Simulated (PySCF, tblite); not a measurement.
Isomers of C3H8N2Si, one GFN2-xTB conformer each. Single-point energies are computed at PBE0/pcSseg-1 (PySCF, gas phase, no added dispersion term), electronic only.

```tsv
SMILES	GFN2-xTB relative energy (kcal/mol)
C=C/C=N/[SiH2]N	1.2
[H]/N=C\[SiH2]/C=N/C	43.8
C=C/C=N\[SiH2]N	0.0
```

Conformers: `[CH2:1]=[CH:2]/[CH:3]=[N:4]/[SiH2:5][NH2:6]` with C1–C2–C3–N4 2°, C3–N4–Si5–N6 -125°, N4–Si5–N6–H -35° and -169°; `[H]/[N:6]=[CH:5]\[SiH2:4]/[CH:3]=[N:2]/[CH3:1]` with N2–C3–Si4–C5 -100°, C3–Si4–C5–N6 -120°; `[CH2:1]=[CH:2]/[CH:3]=[N:4]\[SiH2:5][NH2:6]` with C1–C2–C3–N4 180°, C3–N4–Si5–N6 -128°, N4–Si5–N6–H 74° and -59°.

**Question.** What does PBE0/pcSseg-1 give for the same structures?

**Answer.** 
```
              SMILES  PBE0/pcSseg-1 E (Eh)  PBE0/pcSseg-1 (kcal/mol)  GFN2-xTB (kcal/mol)  point group
     C=C/C=N\[SiH2]N            -517.69311                       0.0                  0.0           C1
     C=C/C=N/[SiH2]N            -517.69069                       1.5                  1.2           C1
[H]/N=C\[SiH2]/C=N/C            -517.63353                      37.4                 43.8           C1
```

Both levels put the same isomer lowest; measured from each level's own lowest isomer, the values differ by up to 6.4 kcal/mol ([H]/N=C\[SiH2]/C=N/C: 43.8 against 37.4). As drawn, the lowest has a C=C bond outside aromatic rings, which the highest lacks; the highest has an Si–C bond, which the lowest lacks. Neighbours under 2.5 kcal/mol apart (C=C/C=N\[SiH2]N and C=C/C=N/[SiH2]N) can change places with a better method, another conformer or zero-point energy. C=C/C=N\[SiH2]N and C=C/C=N/[SiH2]N are stereoisomers, 1.5 kcal/mol apart in the conformers taken.

**Question.** Which frontier levels, dipoles and rotational constants go with these structures?

**Answer.** 
```tsv
SMILES	HOMO (eV, PBE0/pcSseg-1)	LUMO (eV)	dipole (D)	A, B, C (MHz)
C=C/C=N\[SiH2]N	-6.83	-1.60	2.44	9565, 1200, 1161
C=C/C=N/[SiH2]N	-6.97	-1.67	0.66	7834, 1307, 1198
[H]/N=C\[SiH2]/C=N/C	-6.84	-1.16	2.46	7669, 1183, 1094
```

**Question.** What happens when harmonic zero-point energies from GFN2-xTB frequencies are added?

**Answer.** 
| SMILES | ZPE (kcal/mol) | electronic (kcal/mol) | with ZPE (kcal/mol) |
| --- | --- | --- | --- |
| C=C/C=N\[SiH2]N | 65.1 | 0.0 | 0.0 |
| C=C/C=N/[SiH2]N | 64.9 | 1.5 | 1.3 |
| [H]/N=C\[SiH2]/C=N/C | 64.6 | 37.4 | 36.9 |

The zero-point energies span 0.5 kcal/mol. The order is unchanged.

Wall time of the runs with 14 atoms in the input: PBE0/pcSseg-1 NMR shielding in PySCF (3 runs), 14 to 40 s each. They ran on one thread of Arm Neoverse N1 or Arm Neoverse V1. The hosts were shared, so the times are rough.
